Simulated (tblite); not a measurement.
Species: C5H8F2S2Si.
Atom-mapped SMILES: `[CH3:1][C:2](=[C:3]([F:4])[F:5])[SiH:6]1[S:7][CH2:8][CH2:9][S:10]1` (hydrogens: H11, H12, H13 on C1; H14 on Si6; H15, H16 on C8; H17, H18 on C9)

Structure optimised with GFN2-xTB, isolated species.

Task: Give the optimised bond lengths and angles.

Result: 
| bond | length (pm) |
| --- | --- |
| C1–C2 | 149.8 |
| C2=C3 | 131.7 |
| C3–F4 | 133.3 |
| C3–F5 | 133.1 |
| C2–Si6 | 187.8 |
| Si6–S7, Si6–S10 | 214.8 |
| S7–C8, C9–S10 | 182.7 |
| C8–C9 | 151.0 |
| C1–H11, C1–H12, C1–H13 | 108.8 |
| Si6–H14 | 145.3 |
| C8–H15, C9–H18 | 109.0 |
| C8–H16, C9–H17 | 109.0 |

Bonds in one row agree within 1 pm and their mean is given. A selection of angles:
| angle | degrees |
| --- | --- |
| C1–C2–C3 | 121.7 |
| C1–C2–Si6 | 120.2 |
| C3–C2–Si6 | 118.1 |
| C2–C3–F4 | 124.9 |
| C2–C3–F5 | 126.3 |
| F4–C3–F5 | 108.9 |
| C2–Si6–S7 | 109.2 |
| C2–Si6–S10 | 111.6 |
| S7–Si6–S10 | 100.4 |
| Si6–S7–C8 | 93.8 |
| S7–C8–C9 | 110.7 |
| Si6–S10–C9 | 96.1 |

Dihedral angles: C1–C2–C3–F4 180° (antiperiplanar); C1–C2–Si6–S7 54° (synclinal); C2–Si6–S7–C8 -139° (anticlinal); Si6–S7–C8–C9 48° (synclinal); S7–C8–C9–S10 -60° (synclinal); C8–C9–S10–Si6 35° (synclinal); C2–Si6–S10–C9 112° (anticlinal). The mirror-image conformer, all signs reversed, is as good.

The 5-membered ring Si6–S7–C8–C9–S10 has internal angles of 93.8° to 111.5°; it is puckered, 0.24 Å rms from its mean plane, widest ring torsion 60°. The C–C distances run from 1.317 Å (C2=C3, drawn double) to 1.510 Å (C8–C9, drawn single), a spread of 0.193 Å. Si6 (SiH silicon) is distorted tetrahedral (angles from 100.4° to 114.8°). Of the pairs four or more bonds apart, F5···H13 is among the closest relative to their van der Waals radii: 2.48 Å, 93 % of the sum of Bondi's values.

Point group: C1 (no symmetry element, even within 0.4 Å). Its GFN2-xTB frequencies are all real (lowest 19 cm⁻¹). One conformer, not necessarily the lowest.

Time: 4.2 s wall. Hardware: Arm Neoverse N1, one thread, no GPU, shared host. These figures are those of the optimisation.

All values are computed, not measured.
